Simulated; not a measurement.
Results of a calculation; reference values are marked as such.
Ionisation ladder of californium, from Cf22+ to Cf43+. Each ion is in the ground configuration listed by NIST, and IE = E(next ion) - E(this ion). Level of theory: Dirac Kohn-Sham, exchange-only PBE, spin-unpolarised, spherical densities, finite nucleus; open shells fill j = l - 1/2 first; Fermi nuclear charge, rms radius 5.84 fm (estimated from 0.836 A^(1/3) + 0.57 fm) (a radial shooting solver on a logarithmic mesh with Libxc functionals).

| species | configuration | E (hartree) | IE, Delta-SCF (eV) | -e(HOMO) (eV) | HOMO | <r> HOMO (bohr) | IE, NIST (eV) | kind | error (eV) |
|---|---|---|---|---|---|---|---|---|---|
| Cf22+ | [Xe] 4f14 5d8 | -32904.3197 | 597.20 | 581.41 | 5d5/2 | 0.712 | 597 | theory | +0.2 |
| Cf23+ | [Xe] 4f14 5d7 | -32882.3729 | 629.04 | 613.06 | 5d5/2 | 0.706 | 630 | theory | -1.0 |
| Cf24+ | [Xe] 4f14 5d6 | -32859.2561 | 661.27 | 645.09 | 5d5/2 | 0.700 | 662 | theory | -0.7 |
| Cf25+ | [Xe] 4f14 5d5 | -32834.9550 | 693.87 | 677.50 | 5d5/2 | 0.694 | 695 | theory | -1.1 |
| Cf26+ | [Xe] 4f14 5d4 | -32809.4559 | 744.25 | 727.33 | 5d3/2 | 0.671 | 744 | theory | +0.3 |
| Cf27+ | [Xe] 4f14 5d3 | -32782.1050 | 778.35 | 761.24 | 5d3/2 | 0.666 | 778 | theory | +0.3 |
| Cf28+ | [Xe] 4f14 5d2 | -32753.5013 | 812.79 | 795.51 | 5d3/2 | 0.660 | 814 | theory | -1.2 |
| Cf29+ | [Xe] 4f14 5d1 | -32723.6318 | 847.58 | 830.13 | 5d3/2 | 0.655 | 847 | theory | +0.6 |
| Cf30+ | [Xe] 4f14 | -32692.4837 | 1003.9 | 985.67 | 5p3/2 | 0.625 | 1010 | theory | -6.1 |
| Cf31+ | [Kr] 4d10 4f14 5s2 5p5 | -32655.5898 | 1040.6 | 1022.2 | 5p3/2 | 0.621 | 1050 | theory | -9.4 |
| Cf32+ | [Kr] 4d10 4f14 5s2 5p4 | -32617.3475 | 1077.6 | 1059.1 | 5p3/2 | 0.617 | 1090 | theory | -12.4 |
| Cf33+ | [Kr] 4d10 4f14 5s2 5p3 | -32577.7476 | 1114.8 | 1096.1 | 5p3/2 | 0.613 | 1120 | theory | -5.2 |
| Cf34+ | [Kr] 4d10 4f14 5s2 5p2 | -32536.7811 | 1264.5 | 1243.9 | 5p1/2 | 0.556 | 1250 | theory | +14.5 |
| Cf35+ | [Kr] 4d10 4f14 5s2 5p1 | -32490.3114 | 1305.8 | 1285.1 | 5p1/2 | 0.553 | 1300 | theory | +5.8 |
| Cf36+ | [Kr] 4d10 4f14 5s2 | -32442.3232 | 1427.2 | 1406.0 | 5s1/2 | 0.542 | 1420 | theory | +7.2 |
| Cf37+ | [Kr] 4d10 4f14 5s1 | -32389.8764 | 1469.7 | 1448.4 | 5s1/2 | 0.539 | 1470 | theory | -0.3 |
| Cf38+ | [Kr] 4d10 4f14 | -32335.8668 | 1740.7 | 1705.0 | 4f7/2 | 0.304 | 1620 | theory | +120.7 |
| Cf39+ | [Kr] 4d10 4f13 | -32271.8955 | 1812.9 | 1776.7 | 4f7/2 | 0.301 | 1700 | theory | +112.9 |
| Cf40+ | [Kr] 4d10 4f12 | -32205.2715 | 1886.2 | 1849.4 | 4f7/2 | 0.298 | 1790 | theory | +96.2 |
| Cf41+ | [Kr] 4d10 4f11 | -32135.9558 | 1960.5 | 1923.2 | 4f7/2 | 0.295 | 1880 | theory | +80.5 |
| Cf42+ | [Kr] 4d10 4f10 | -32063.9096 | 2035.8 | 1998.0 | 4f7/2 | 0.292 | 1960 | theory | +75.8 |
| Cf43+ | [Kr] 4d10 4f9 | -31989.0946 | 2112.2 | 2073.8 | 4f7/2 | 0.290 | 2050 | theory | +62.2 |

Reference values: NIST Atomic Spectra Database (exp. = measured, semi-emp. = semi-empirical, theory = theoretical value adopted there). The ionisation energy per charge of the ion left behind rises most, in proportion, at Cf38+ ([Kr] 4d10 4f14), from 38.676 to 44.635 eV. Spin polarisation and multiplet splitting are left out, so open shells lie too high by an amount that depends on their filling.

Beside tabulated values, note that spin-unpolarised runs miss the spin-polarisation part of the exchange energy of open shells.

Cost: 23 timed runs behind this took 0.11 to 0.17 s of wall time each (median 0.13 s), on one thread (processor not recorded).
